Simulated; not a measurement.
C2H6F2Si can be A, `FC[SiH2]CF`, or B, `CC(F)[SiH2]F`.

Computed with an electronic-structure code on PBE0-D4/def2-TZVP structures; ΔE is electronic, products minus reactants. CCSD(T)/CBS is the MP2 limit (def2-TZVPP, def2-QZVPP) plus CCSD(T) − MP2 in def2-TZVPP, frozen cores. Functionals use def2-TZVPP. Each species was taken in one conformer, which may not be the lowest.

Which isomer does CCSD(T)/CBS put lower? Give the gap. (Estimate.)

The calculation gave: B, by 219.5 kJ/mol.

Give E(B) − E(A) in kJ/mol with r2SCAN-D4, CCSD(T)/def2-TZVPP, ωB97M-V, PBE-D4, CCSD/def2-TZVPP, B2PLYP, HF/def2-TZVPP. (Estimate.)

The calculation gave: r2SCAN-D4 -212.7, CCSD(T)/def2-TZVPP -216.2, ωB97M-V -211.5, PBE-D4 -198.5, CCSD/def2-TZVPP -217.2, B2PLYP -214.9, HF/def2-TZVPP -218.9. None reverses the order clearly.

Largest T1 diagnostic: 0.011.

From PBE to PBE0 (25 % exact exchange), in def2-TZVPP and without D4, E(B) − E(A) moves by −7.5 kJ/mol.

Wall times of runs on species here (11 atoms): PBE-D4/def2-TZVPP single point (2 runs), 1.9 to 2 s each; CCSD(T)/def2-TZVPP single point (2 runs), 2.2 min each. They ran on 4 threads of Arm Neoverse V2. The hosts were shared with other jobs. The program was a development build.
